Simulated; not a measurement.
C₂H₈FGaSn, SMILES `C[CH]([GaH2])[SnH2][F]`, one more setting.

```yaml
crystal:
  periodic: [false, false, false]
  atoms:
    - {symbol: C, position_ang: [-1.287790, -0.766496, 0.486842]}
    - {symbol: C, position_ang: [0.083030, -0.084869, 0.512336]}
    - {symbol: Ga, position_ang: [1.627193, -1.266511, 0.201234]}
    - {symbol: Sn, position_ang: [0.100268, 1.589892, -0.823107]}
    - {symbol: F, position_ang: [-1.581551, 2.466773, -0.441398]}
    - {symbol: H, position_ang: [-1.472287, -1.264742, -0.468748]}
    - {symbol: H, position_ang: [-2.105834, -0.059410, 0.648259]}
    - {symbol: H, position_ang: [-1.361833, -1.535217, 1.261501]}
    - {symbol: H, position_ang: [0.264673, 0.406536, 1.477525]}
    - {symbol: H, position_ang: [1.387622, -2.755597, -0.235801]}
    - {symbol: H, position_ang: [3.081378, -0.690590, 0.363877]}
    - {symbol: H, position_ang: [-0.021206, 1.187154, -2.479866]}
    - {symbol: H, position_ang: [1.286356, 2.773077, -0.502635]}
basis:
  gaussian: {orbitals: "6-311G**"}
hamiltonian: {xc: {name: HSE06}, pseudopotentials: {relativity: none}}
```

```sh
$ dft run in.yaml --threads 4 --pin off --events-out ev --progress --plain --max-ram 10444MiB
```

It prints (some lines left out):

```
Error: <dir> can't be read: No such file or directory (os error 2)
```
